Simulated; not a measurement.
Ideal-gas functions of `[NH2][Al]([OH])[F]` at 600 K and 1 bar, from a frequency run at PBE0-D4/def2-TZVP.

Molar mass 79.01 g/mol, point group Cs (symmetry number 1), electronic degeneracy 1, moments of inertia 76.44, 81.286, 157.726 u Å². Harmonic wavenumbers (cm⁻¹, unscaled): 206, 243, 250, 287, 355, 369, 586, 672, 697, 914, 950, 1567, 3623, 3713, 3984.

Use S(trans) = R[1.5 ln M + 2.5 ln T − 1.1517]; rotational temperatures θ = 24.2544 K / I; S(rot) = R[ln(√π/σ · √(T³/θAθBθC)) + 1.5]; for each mode x = 1.438777 ν̃/T, S = R[x/(eˣ − 1) − ln(1 − e⁻ˣ)] and H = RT x/(eˣ − 1); 1 cm⁻¹ = 0.0119627 kJ/mol; R = 8.31446 J/(mol·K).

Task: By hand: the entropy, in J/(mol·K).

Result: Translation 177.9. Rotation: θ = 0.3173, 0.2984, 0.1538 K, giving 114.6. Vibration, mode by mode: 14.26, 12.92, 12.69, 11.58, 9.90, 9.60, 6.14, 5.19, 4.95, 3.28, 3.06, 0.94, 0.01, 0.01, 0.01, in all 94.5. Electronic 0.0. Sum 387.0 J/(mol·K).

Task: By hand: H − E and G − E in kJ/mol, counted from the electronic energy.

Result: Zero-point energy ½ × 18416 × 0.0119627 = 110.2; thermal vibration 30.3; translation, rotation and pV give 4 RT = 20.0. H − E = 160.5 kJ/mol, and G − E = 160.5 − 600 × 387.0/1000 = -71.7 kJ/mol.

Vibration gives 24 % of the entropy. The sum counts one conformer and one mirror image; others add a mixing term.

Wall-clock times of runs on this molecule (7 atoms): PBE0-D4/def2-TZVP relaxation, 15 s; PBE0-D4/def2-TZVP vibrational analysis, 2.7 min. They ran on 2 threads (processor not recorded). The program was a development build.
